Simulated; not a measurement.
Cm22+, configuration [Xe] 4f14 5d6.

Calculated with a radial shooting solver on a logarithmic mesh with Libxc functionals: Dirac Kohn-Sham, PBE, spin-unpolarised, spherical densities, point nucleus; open shells fill j = l - 1/2 first.

Energy parts (hartree):
| part | energy |
|---|---|
| total | -31196.4163 |
| kinetic | 39332.4962 |
| electron-nucleus | -80150.6741 |
| Hartree | 10120.2237 |
| exchange-correlation | -498.4622 |

Orbitals (lengths in bohr, moments of r in powers of bohr):
orbital  occ.  eigenvalue (hartree)      <r^2>  small-component weight
1s1/2       2             -4746.367  0.0002309                1.41e-01
2s1/2       2             -916.2946   0.003379                3.36e-02
2p1/2       2             -885.0188   0.002308                3.37e-02
2p3/2       4             -710.6458   0.003469                2.79e-02
3s1/2       2             -248.3567    0.02189                1.16e-02
3p1/2       2             -234.2258    0.01959                1.15e-02
3p3/2       4             -193.5518    0.02565                9.86e-03
3d3/2       4             -171.7280    0.01913                9.75e-03
3d5/2       6             -163.6884    0.02073                9.34e-03
4s1/2       2             -78.32966     0.1001                4.30e-03
4p1/2       2             -71.89415    0.09933                4.20e-03
4p3/2       4             -60.98361     0.1254                3.55e-03
4d3/2       4             -50.90788     0.1229                3.34e-03
4d5/2       6             -48.92338     0.1309                3.19e-03
4f5/2       6             -35.67978     0.1199                2.86e-03
4f7/2       8             -35.13788     0.1235                2.79e-03
5s1/2       2             -31.01710     0.3953                1.54e-03
5p1/2       2             -28.35665     0.4180                1.46e-03
5p3/2       4             -25.33734     0.5092                1.26e-03
5d3/2       4             -21.30574     0.5749                1.11e-03
5d5/2       2             -20.79103     0.6035                1.07e-03
5f5/2       0             -15.96368     0.7466                8.46e-04
5f7/2       0             -15.84322     0.7605                8.34e-04
6s1/2       0             -16.28119      1.243                6.83e-04
6p1/2       0             -15.12414      1.341                6.45e-04
6p3/2       0             -13.98897      1.561                5.83e-04

The highest occupied level is 5d5/2 at -565.75 eV. Summed over all electrons, <r^2> = 11.47 bohr^2, which gives a Langevin (diamagnetic) susceptibility term of -9.08 x 10^-6 cm^3/mol. For comparison, the ionisation energy in NIST's Atomic Spectra Database is 580 eV (theoretical). In exact Kohn-Sham theory the highest level is minus the ionisation energy, but local and semilocal functionals leave it too shallow, through self-interaction and a potential that decays too fast; potentials with the right tail come closer. The density falls to 0.001 e/bohr^3 at r = 1.68 bohr.

Beside tabulated values, note that spin-unpolarised runs miss the spin-polarisation part of the exchange energy of open shells.

Run time: the calculation behind this took 0.24 s on one thread (processor not recorded).
